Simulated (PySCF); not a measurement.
## Spin–spin coupling constants

Geometry (Å), atoms numbered from 1 in this order:
```xyz
11

B     2.0111   -0.5415   -0.0801
N     0.4937   -0.6111   -0.2184
C    -0.6503   -0.6697   -0.3205
C    -2.0984   -0.7820   -0.4376
C    -2.7356    0.4603   -0.8710
N    -3.2573    1.4324   -1.2129
H     2.2491   -0.8576    1.0769
H     2.4521   -1.3354   -0.8987
H     2.3087    0.6178   -0.3294
H    -2.5130   -1.0857    0.5392
H    -2.3378   -1.5867   -1.1540
```

Indirect spin–spin couplings were computed at B3LYP/pcJ-1 (spin–dipole term only in couplings to heteroatoms) (PySCF) on a PBE0-D3(BJ)/def2-SVP structure, for the isolated molecule, without vibrational or relativistic corrections. Couplings are averaged over pairs made equivalent by symmetry, fast rotation or ring inversion, so a value needn't be that of the named pair in this geometry, while other rotamers aren't included; one pair stands for each set, and the list holds those of at least 1.5 Hz over up to four bonds.

Isotopes: $^{13}$C, $^{1}$H, $^{11}$B, $^{15}$N.

```
    pair  bonds  J (Hz)
  B1, N2      1    -8.4
  B1, H7      1       ?
  N2, C3      1   -55.1
  C3, C4      1       ?
  C4, C5      1    75.5
 C4, H10      1   148.2
  C5, N6      1   -17.5
  N2, H7      2     2.4
  C3, C5      2       ?
 C3, H10      2       ?
  C4, N6      2     3.7
 C5, H10      2   -12.6
  H7, H8      2       ?
H10, H11      2   -23.5
 N2, H10      3       ?
  C3, H7      3     9.8
 N6, H10      3    -1.6
  C4, H7      4    -3.3
```

Estimate the withheld couplings, with signs.

## Answers


- $^{1}J$(B1,H7) = 116.3 Hz (bond length 1.223 Å)
- $^{1}J$(C3,C4) = 85.4 Hz (bond length 1.457 Å)
- $^{2}J$(C3,C5) = -7.1 Hz (angle at C4 113°)
- $^{2}J$(C3,H10) = -13.6 Hz (angle at C4 109°)
- $^{2}J$(H7,H8) = -21.8 Hz (mean over equivalent pairs that range from -22.5 to -20.5 Hz in this conformer)
- $^{3}J$(N2,H10) = -2.4 Hz

Cost: the B3LYP/pcJ-1 indirect spin-spin coupling run behind this (11 atoms in its input) took 18 s of wall time on one thread (processor not recorded).
